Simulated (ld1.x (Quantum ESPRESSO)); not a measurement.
Configuration tests for Np (Z = 93) (PAW)

```json
{
  "Element": "Np",
  "Generator": "ld1.x (Quantum ESPRESSO) 7.5",
  "Type": "PAW",
  "Functional": "PBE",
  "Relativity": "scalar-relativistic",
  "Frozen core": "[Xe] 4f14 5d10",
  "Valence charge": "15",
  "Reference configuration": "5f4 6s2 6p6 6d1 7s1.5 7p0 (charge +0.5)",
  "Partial waves": "6s (bound): rcut 1.90, rcutus 2.55 bohr; 7s (bound): rcut 1.90, rcutus 2.55 bohr; 6p (bound): rcut 2.35, rcutus 2.60 bohr; 7p (bound, empty): rcut 2.35, rcutus 2.60 bohr; 6d (bound): rcut 2.95, rcutus 3.50 bohr; 6d channel at 0.25 Ry: rcut 2.95, rcutus 3.50 bohr; 5f (bound): rcut 1.30, rcutus 1.75 bohr; 5f channel at -0.1 Ry: rcut 1.30, rcutus 1.75 bohr",
  "Local potential": "all-electron potential smoothed inside 2.60 bohr (lloc = -2)",
  "Core correction": "Bessel-smoothed model core inside 1.30 bohr",
  "Augmentation charge": "BESSEL, radius 1.30 bohr"
}
```

Energies are relative to the spin-unpolarised reference configuration 5f4 6s2 6p6 6d1 7s1.5 7p0; without spin polarisation the order of configurations can differ from experiment. Not all tests gave a result: test run stopped at test 6 of 7 (negative rho).

```tsv
valence configuration	charge	ΔE all-electron (eV)	error AE − PS (meV)
5f4 6s2 6p6 6d1 7s2 7p0	0	-2.765	+2.3
5f4 6s2 6p6 6d1 7s1 7p0	+1	4.051	-1.6
5f4 6s2 6p6 6d1 7s0 7p0	+2	16.306	-2.9
```

Q: What are ΔE and the potential's error for 5f4 6s2 6p5 6d1 7s2 7p0?

A: ΔE = 25.656 eV all-electron; the error (AE − PS) is -23 meV.

Q: What are ΔE and the potential's error for 5f5 6s2 6p6 6d0 7s2 7p0?

A: ΔE = -3.743 eV all-electron; the error (AE − PS) is -21 meV.

Levels in the configuration 5f4 6s2 6p5 6d1 7s2 7p0:

| level | all-electron (eV) | pseudo (eV) |
| --- | --- | --- |
| 5f | -13.949 | -13.774 |
| 6s | -59.682 | -59.607 |
| 6p | -33.205 | -33.172 |
| 6d | -9.734 | -9.688 |
| 7s | -10.646 | -10.667 |

Cost: the calculation behind this took 2.6 s (wall time) on one thread (processor not recorded).
